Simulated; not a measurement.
The numbers below are computed, except where a source is named.
Question: The table gives one normalised radial function P(r) = r R(r) of Lr3+ in [Rn] 5f14 (r in bohr). Code: a radial shooting solver on a logarithmic mesh with Libxc functionals. Model: scalar-relativistic Kohn-Sham, exchange-only LDA, spin-polarised, spherical densities, point nucleus.

| r | P |
|---|---|
| 0.000759 | 0.0000 |
| 0.001012 | 0.0000 |
| 0.001361 | 0.0000 |
| 0.001815 | 0.0000 |
| 0.002421 | 0.0000 |
| 0.003255 | 0.0000 |
| 0.004342 | 0.0000 |
| 0.005837 | 0.0000 |
| 0.007785 | 0.0001 |
| 0.01047 | 0.0003 |
| 0.01396 | 0.0010 |
| 0.01877 | 0.0027 |
| 0.02503 | 0.0070 |
| 0.03339 | 0.0176 |
| 0.04489 | 0.0429 |
| 0.05987 | 0.0945 |
| 0.0805 | 0.1925 |
| 0.1074 | 0.3382 |
| 0.1444 | 0.5067 |
| 0.1925 | 0.5901 |
| 0.2589 | 0.4486 |
| 0.3452 | 0.0248 |
| 0.4605 | -0.5512 |
| 0.6191 | -0.9983 |
| 0.8257 | -1.0833 |
| 1.11 | -0.8697 |
| 1.481 | -0.5630 |
| 1.991 | -0.2935 |
| 2.655 | -0.1236 |
| 3.57 | -0.0366 |
| 4.761 | -0.0072 |

Which n and l does it have? It may be an empty orbital.

Answer: n = 5, l = 3: the number of nodes gives n - l - 1 = 1, the rise at small r (about r^(l+1), flatter next to the nucleus through relativity) gives l, and the extent must fit the shell. The curve is that of 5f. 5f: eigenvalue -36.051 eV, 1 radial node at r = 0.350 bohr, <r> = 0.985 bohr, 90 % of the charge inside 1.56 bohr.

Timing: the calculation behind this needed 0.4 s of wall time on one thread (processor not recorded).
